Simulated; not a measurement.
Consider the ligand exchange at the Si–C bond: `N=C(O)[SiH2][SiH3]` + `BN[SiH2]Cl` → `BN([SiH2][SiH3])[SiH2]Cl` + `N=CO`.

Calculated with an electronic-structure code (gas phase, PBE0-D4/def2-TZVP geometries, no zero-point term in ΔE). CCSD(T)/CBS is the MP2 limit (def2-TZVPP, def2-QZVPP) plus CCSD(T) − MP2 in def2-TZVPP, frozen cores. This one scheme is used for every species. Each species was taken in one conformer, which may not be the lowest.

`N=C(O)[SiH2][SiH3]`:

Z-matrix (Å, degrees):
```
Si
Si 1 2.340
C 1 1.904 2 109.9
H 1 1.487 2 110.7 3 -120.5
H 1 1.487 2 111.6 3 117.4
H 2 1.485 1 110.0 3 65.1
H 2 1.488 1 109.8 3 -174.8
H 2 1.487 1 109.6 3 -55.2
O 3 1.348 1 112.4 2 -59.5
N 3 1.264 1 128.2 2 119.2
H 9 0.970 3 106.6 1 179.5
H 10 1.015 3 111.9 1 1.4
```

`BN[SiH2]Cl`:

```xyz
9

B     0.327   -1.227    0.942
N     0.488   -0.419   -0.193
Si   -0.513    0.924   -0.624
Cl    0.464    2.705   -0.305
H    -0.579   -0.995    1.690
H     1.088   -2.129    1.139
H     1.267   -0.628   -0.803
H    -0.823    0.880   -2.070
H    -1.718    0.890    0.225
```

`BN([SiH2][SiH3])[SiH2]Cl`:

Cartesian coordinates in Å:
```
B -0.275 -1.055 1.639
N 0.109 -0.876 0.292
Si -0.954 0.054 -0.774
Si -0.831 2.339 -0.290
Si 1.611 -1.507 -0.302
Cl 2.811 0.050 -0.906
H -1.322 -0.602 2.014
H 0.437 -1.652 2.394
H -0.498 -0.206 -2.168
H -2.342 -0.456 -0.625
H -1.783 3.088 -1.154
H -1.189 2.568 1.136
H 0.547 2.839 -0.532
H 1.381 -2.343 -1.501
H 2.298 -2.242 0.777
```

`N=CO`:

Cartesian coordinates in Å:
```
N -0.627 -0.660 0.497
C -0.051 0.166 -0.257
O 1.199 0.582 -0.032
H -1.568 -0.859 0.175
H -0.456 0.640 -1.153
H 1.502 0.130 0.769
```

```
                   species  CCSD(T)/CBS(def2) energy (Eh)
      `N=C(O)[SiH2][SiH3]`                     -750.27472
              `BN[SiH2]Cl`                     -831.46864
`BN([SiH2][SiH3])[SiH2]Cl`                    -1412.04425
                    `N=CO`                     -169.71775
```

Work out ΔE.

ΔE = (-1412.04425) + (-169.71775) − (-750.27472) − (-831.46864) = -0.01864 Eh = -0.51 eV.

Largest T1 diagnostic among the species: 0.015.

From PBE to PBE0 (25 % exact exchange), in def2-TZVPP and without D4, ΔE moves by −0.07 eV. The D4 term adds −0.13 eV with B3LYP and −0.07 eV with PBE0; it sums over pairs of atoms, weighted by their polarisabilities, and B3LYP, whose exchange is more repulsive, gets the larger term.

B3LYP here is the variant with VWN-RPA as its local correlation; programs differ in this.

Wall times of runs on species here (6 to 15 atoms): PBE0-D4/def2-TZVPP single point (4 runs), 0.85 to 6.5 s each on 2 to 4 threads, plus one NVIDIA H100 GPU for one of the runs; CCSD(T)/def2-TZVPP single point (4 runs), 8 s to 3.3 min each on 2 to 4 threads, plus one NVIDIA H100 GPU for one of the runs; PBE0-D4/def2-TZVP relaxation (4 runs), 8 to 71 s each on 2 to 4 threads, plus one NVIDIA H100 GPU for one of the runs; CCSD(T)/def2-QZVPP single point, 9.2 min on 2 threads. They ran on AMD EPYC 7R13 or Arm Neoverse V2 (where recorded). Some hosts and some GPUs were shared with other jobs. The program was a development build.
